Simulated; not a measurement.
`COC(OC)OC`, relaxed with RKS PBE-D4/def2-SVP from a rough embedded geometry. The force threshold is 0.03 eV/Å; the program also tests the step.

Charge 0, multiplicity 1.

Start:

```xyz
17

C    -2.263    0.284    0.762
O    -1.409   -0.311   -0.192
C    -0.192    0.327   -0.343
O     0.473   -0.175   -1.440
C     0.675   -1.585   -1.410
O     0.534    0.189    0.848
C     1.720    0.951    0.882
H    -2.478    1.325    0.493
H    -3.180   -0.300    0.741
H    -1.820    0.251    1.759
H    -0.330    1.410   -0.565
H     1.156   -1.884   -0.476
H    -0.277   -2.108   -1.512
H     1.320   -1.804   -2.257
H     2.186    0.739    1.841
H     2.394    0.670    0.067
H     1.493    2.021    0.803
```

Task: By how much does the energy fall, and how many steps does the optimiser take? (Estimate.)

Result: The calculation gave: 1.85 kcal/mol, in 4 steps, 1 of them rejected.

Task: Which bonds change most? (Best estimate.)

Result: Computed: C1–H8 from 1.096 to 1.117 Å; C7–H17 from 1.096 to 1.117 Å; C7–H16 from 1.094 to 1.113 Å; C1–H9 from 1.087 to 1.107 Å.

Task: Give the relaxed structure. (Best estimate.)

Result: The calculation gave: 
```xyz
17

C    -2.252    0.278    0.768
O    -1.414   -0.296   -0.217
C    -0.189    0.337   -0.373
O     0.474   -0.191   -1.469
C     0.668   -1.605   -1.430
O     0.530    0.179    0.835
C     1.703    0.967    0.901
H    -2.465    1.352    0.548
H    -3.206   -0.282    0.750
H    -1.804    0.211    1.783
H    -0.308    1.433   -0.598
H     1.151   -1.921   -0.480
H    -0.293   -2.149   -1.537
H     1.330   -1.853   -2.280
H     2.177    0.773    1.883
H     2.423    0.709    0.092
H     1.475    2.058    0.824
```
